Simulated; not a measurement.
input.yaml

```yaml
crystal:
  periodic: [false, false, false]
  atoms:
    - { symbol: Si, position_ang: [-1.392063, 0.60509, -1.14755] }
    - { symbol: "N", position_ang: [0.270989, -0.235321, -0.62746] }
    - { symbol: Ge, position_ang: [0.900521, -0.492235, 1.12287] }
    - { symbol: H, position_ang: [-0.71705, -0.846528, -1.381951] }
    - { symbol: H, position_ang: [-1.070291, 2.021117, -1.554567] }
    - { symbol: H, position_ang: [-2.04722, 0.73109, 0.198394] }
    - { symbol: H, position_ang: [0.996577, -0.133306, -1.338911] }
    - { symbol: H, position_ang: [-0.14963, -1.355552, 1.840904] }
    - { symbol: H, position_ang: [1.032426, 0.877078, 1.82592] }
    - { symbol: H, position_ang: [2.25884, -1.222533, 1.065154] }
basis:
  gaussian: { orbitals: def2-SVP }
hamiltonian:
  xc: b3lyp
  dispersion: d4
phonons: {}
```

Command:

```bash
$ dft run input.yaml --threads 2 --pin off --max-ram 3072MiB --backend cpu --events-out ev --progress --plain --runs-dir out
```

Hardware: 2 threads of Intel(R) Xeon(R) Platinum 8559C (Emerald Rapids), with other jobs on the host.

Task: Roughly how long does this run take, and how much memory?

Result: 70 s, with a peak of 0.23 GiB, for 0 ionic steps.
